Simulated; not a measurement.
Someone proposes this structure and relaxes it. C2H10Ge2 (intended: SMILES [GeH3][CH2][CH2][GeH3]), all coordinates scaled by 0.85.

```xyz
14

Ge     1.9074    -0.2285    -0.4643
C      0.3269     0.2667    -0.4913
C     -0.3269    -0.2667     0.4913
Ge    -1.9074     0.2285     0.4643
H      2.5555     0.3235    -1.4697
H      1.9561    -1.5404    -0.5743
H      2.4609     0.1391     0.6733
H      0.3039     1.2079    -0.4220
H     -0.0570     0.0073    -1.3138
H     -0.3039    -1.2079     0.4220
H      0.0570    -0.0073     1.3138
H     -1.9561     1.5404     0.5743
H     -2.5555    -0.3235     1.4697
H     -2.4609    -0.1391    -0.6732
```
Charge 0, spin multiplicity 1.

Question: Describe the outcome of relaxing it with PBE0/def2-TZVP, restricted.

Answer: After 9 energy evaluations the energy has fallen by 226.5 kcal/mol and the intended bonds are there. The end point (C2h): minimum.

Final geometry:
```xyz
14

Ge     2.2856    -0.2651    -0.5681
C      0.4039     0.3030    -0.5713
C     -0.4039    -0.3030     0.5713
Ge    -2.2856     0.2651     0.5681
H      3.0610     0.3704    -1.7374
H      2.3664    -1.7987    -0.6919
H      2.9527     0.1516     0.7568
H      0.3894     1.3960    -0.5256
H     -0.0216     0.0288    -1.5413
H     -0.3894    -1.3960     0.5256
H      0.0216    -0.0288     1.5413
H     -2.3664     1.7987     0.6920
H     -3.0610    -0.3704     1.7374
H     -2.9527    -0.1516    -0.7568
```

Another start of this set ends 13.6 kcal/mol lower at this level (C[CH2][GeH2][GeH3]; Cs). Bonds are judged by distance (1.2 times the sum of covalent radii, 1.32 for bridging hydrogen, 1.5 where pieces are held stiffly; atoms across a flat four-ring of two O, N, S or halogen bridges, and doubly bridged s-block atoms, are not joined).
